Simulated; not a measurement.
The numbers below are computed, except where a source is named.
Og, configuration [Rn] 5f14 6d10 7s2 7p6 (a chosen configuration; the ground configuration is not known). Code: a radial shooting solver on a logarithmic mesh with Libxc functionals. Model: non-relativistic Kohn-Sham, exchange-only B88, spin-polarised, spherical densities, point nucleus; relativity is left out, which matters for an element this heavy.

Normalised radial functions P(r) = r R(r), r in bohr:

r,6p,6d,7s
0.0004264,0.0004,0.0000,0.0104
0.0005003,0.0005,0.0000,0.0121
0.0005872,0.0007,0.0000,0.0141
0.0006835,0.0010,0.0000,0.0162
0.0008021,0.0013,0.0000,0.0187
0.0009413,0.0018,0.0000,0.0216
0.001105,0.0025,0.0000,0.0249
0.001296,0.0034,0.0000,0.0285
0.001509,0.0045,0.0001,0.0323
0.001771,0.0062,0.0001,0.0367
0.002078,0.0083,0.0001,0.0414
0.002439,0.0112,0.0002,0.0464
0.002862,0.0151,0.0003,0.0515
0.003332,0.0198,0.0005,0.0563
0.00391,0.0264,0.0008,0.0611
0.004588,0.0349,0.0013,0.0651
0.005385,0.0457,0.0020,0.0680
0.006268,0.0587,0.0031,0.0690
0.007356,0.0756,0.0047,0.0677
0.008633,0.0961,0.0073,0.0630
0.01013,0.1203,0.0111,0.0542
0.01189,0.1480,0.0168,0.0405
0.01384,0.1765,0.0245,0.0227
0.01624,0.2069,0.0360,-0.0010
0.01906,0.2342,0.0521,-0.0286
0.02237,0.2535,0.0739,-0.0579
0.02625,0.2583,0.1023,-0.0849
0.03056,0.2425,0.1358,-0.1036
0.03586,0.1975,0.1772,-0.1100
0.04208,0.1191,0.2217,-0.0973
0.04938,0.0090,0.2636,-0.0620
0.05795,-0.1212,0.2931,-0.0061
0.06746,-0.2421,0.2980,0.0573
0.07917,-0.3331,0.2655,0.1183
0.0929,-0.3489,0.1838,0.1511
0.109,-0.2614,0.0520,0.1352
0.1279,-0.0712,-0.1140,0.0638
0.1489,0.1645,-0.2700,-0.0406
0.1748,0.3876,-0.3823,-0.1497
0.2051,0.4824,-0.3887,-0.2046
0.2407,0.3744,-0.2585,-0.1641
0.2825,0.0701,-0.0086,-0.0289
0.3288,-0.3017,0.2731,0.1371
0.3859,-0.6086,0.5086,0.2634
0.4528,-0.6637,0.5746,0.2600
0.5314,-0.4015,0.4162,0.1062
0.6236,0.0966,0.0652,-0.1348
0.726,0.6182,-0.3510,-0.3372
0.852,1.0306,-0.7492,-0.4146
0.9998,1.1884,-1.0010,-0.3021
1.173,1.0914,-1.0595,-0.0315
1.366,0.8488,-0.9569,0.2853
1.603,0.5530,-0.7485,0.5765
1.881,0.3055,-0.5140,0.7485
2.207,0.1425,-0.3109,0.7776
2.59,0.0554,-0.1647,0.6871
3.016,0.0187,-0.0789,0.5370
3.539,0.0048,-0.0312,0.3651
4.153,0.0009,-0.0104,0.2183
4.873,0.0001,-0.0028,0.1141
5.719,0.0000,-0.0006,0.0517
6.658,0.0000,-0.0001,0.0209
7.813,0.0000,0.0000,0.0068
9.169,0.0000,0.0000,0.0018

6p: eigenvalue -98.551 eV, 4 radial nodes at r = 0.0500, 0.134, 0.291, 0.606 bohr, <r> = 1.08 bohr, 90 % of the charge inside 1.52 bohr. 6d: eigenvalue -44.070 eV, 3 radial nodes at r = 0.115, 0.284, 0.639 bohr, <r> = 1.27 bohr, 90 % of the charge inside 1.82 bohr. 7s: eigenvalue -13.894 eV, 6 radial nodes at r = 0.0161, 0.0588, 0.141, 0.290, 0.572, 1.19 bohr, <r> = 2.37 bohr, 90 % of the charge inside 3.39 bohr.

Run time: the run behind this took 0.53 s of wall time on one thread (processor not recorded).
